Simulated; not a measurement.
Gd III, 62 electrons, occupied as [Kr] 4d10 4f7 5s2 5p5.75 5d1 6p0.25 (fractional occupations, a model configuration). Calculated with a radial shooting solver on a logarithmic mesh with Libxc functionals: Dirac Kohn-Sham, PBEsol, spin-unpolarised, spherical densities, finite nucleus; open shells fill j = l - 1/2 first; Fermi nuclear charge, rms radius 5.1569 fm.

X-ray form factor f0, the Fourier transform of the density (f0(0) = 62):

| sin(theta)/lambda (1/angstrom) | f0 (electrons) |
|---|---|
| 0.05 | 61.187 |
| 0.1 | 59.014 |
| 0.15 | 56.012 |
| 0.2 | 52.637 |
| 0.25 | 49.202 |
| 0.3 | 45.915 |
| 0.4 | 40.142 |
| 0.5 | 35.439 |
| 0.6 | 31.531 |
| 0.8 | 25.360 |
| 1 | 21.000 |
| 1.25 | 17.522 |
| 1.5 | 15.240 |
| 2 | 11.622 |

Time and hardware: the calculation behind this took 0.24 s (wall time) on one thread (processor not recorded).
